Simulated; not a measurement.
An input meant for Sn2O2⁻ (charge -1, quartet).

```yaml
crystal:
  periodic: [false, false, false]
  atoms:
    - {symbol: Sn, position_ang: [-0.149772, 1.195489, 0.977442]}
    - {symbol: Sn, position_ang: [0.149630, -1.195309, -0.977502]}
    - {symbol: O, position_ang: [-0.819455, 0.621250, -0.885336]}
    - {symbol: O, position_ang: [0.819596, -0.621430, 0.885396]}
basis:
  gaussian: {orbitals: STO-3G}
total_charge: -1
magnetization: {spin_polarized: true, initial_magnetization: 3}
hamiltonian: {xc: {name: HF}}
correlation: {method: mp2, frozen_orbitals: {Sn: 0}}
accuracy: high
scf: {omitted_lower_state_checks: [starts]}
```

```sh
$ dft run in.yaml --threads 4 --pin off --events-out ev --progress --plain --max-ram 4787MiB
```

It prints (some lines left out):

```
Functional definition: HF
Error: "frozen_orbitals" has no count for O
```

(1) What is wrong with this run?

Results:

(1) Frozen orbitals are typed for one element alone, and the program wants a count for each (the count typed has to fit that element's core, too). The program refused the input.

The calculation behind this (4 atoms in its input) lasted 0.05 s of wall time on 4 threads of Arm Neoverse V2. The host was shared, and the program was a development build.
